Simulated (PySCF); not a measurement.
Isomers of C3H12Si2. Method: PySCF 2.14.0, PBE0-D3(BJ)/def2-SVP geometry optimisation, gas phase. One conformer each; no zero-point energy, no entropy. No frequencies were run at this level. Point groups hold within 0.08 Å.

Question: Rank from lowest to highest electronic energy at this level (kJ/mol).
A. `[CH3:1][SiH2:2][CH2:3][CH2:4][SiH3:5]` with C1–Si2–C3–C4 180°, Si2–C3–C4–Si5 180°
B. `[CH3:1][C@H:2]([SiH3:3])[CH2:4][SiH3:5]` with C1–C2–C4–Si5 -61°
C. `[CH3:1][CH2:2][CH2:3][SiH2:4][SiH3:5]` with C1–C2–C3–Si4 180°, C2–C3–Si4–Si5 62°
D. Si(SiH3)Me3 (`C[Si](C)(C)[SiH3]`)
E. `[CH3:1][CH:2]([CH3:3])[SiH2:4][SiH3:5]` with C1–C2–Si4–Si5 -67°

Answer: D (0.0), A (64.4), C (78.7), E (81.0), B (104.2).

Neighbours about 10 kJ/mol apart or less (CCC[SiH2][SiH3] and CC(C)[SiH2][SiH3]) can change places with a better method, another conformer or zero-point energy.

| SMILES | E (Eh) | E rel (kJ/mol) | dipole (D) | point group | A, B, C (MHz) |
| --- | --- | --- | --- | --- | --- |
| C[Si](C)(C)[SiH3] | -699.89885 | 0.0 | 1.34 | near C3v | 3014, 1893, 1892 |
| C[SiH2]CC[SiH3] | -699.87432 | 64.4 | 0.86 | Cs | 10499, 954.0, 907.9 |
| CCC[SiH2][SiH3] | -699.86889 | 78.7 | 1.04 | C1 | 4979, 1286, 1098 |
| CC(C)[SiH2][SiH3] | -699.86801 | 81.0 | 1.08 | – | 3943, 1634, 1590 |
| C[C@H]([SiH3])C[SiH3] | -699.85915 | 104.2 | 0.19 | C1 | 5932, 1370, 1188 |

How do the relative energies change in single points at CAM-B3LYP/def2-SVPD (no added dispersion term) on the same geometries?

```tsv
SMILES	PBE0-D3(BJ)/def2-SVP (kJ/mol)	CAM-B3LYP/def2-SVPD (kJ/mol)	shift
C[Si](C)(C)[SiH3]	0.0	0.0	0.0
C[SiH2]CC[SiH3]	64.4	51.6	-12.8
CCC[SiH2][SiH3]	78.7	72.3	-6.4
CC(C)[SiH2][SiH3]	81.0	78.6	-2.4
C[C@H]([SiH3])C[SiH3]	104.2	93.7	-10.5
```

Each column counts from its own lowest isomer. The order is unchanged; the largest shift is 12.8 kJ/mol.

Wall-clock times with 17 atoms in the input: PBE0-D3(BJ)/def2-SVP geometry optimisation (5 runs), 35 s to 2.2 min each; TDDFT CAM-B3LYP/def2-SVPD (5 runs), 63 s to 2.1 min each. They ran on one thread of various Arm Neoverse and Intel Xeon processors (where recorded). Each time covers all that its run computed. Some hosts were shared with other jobs.
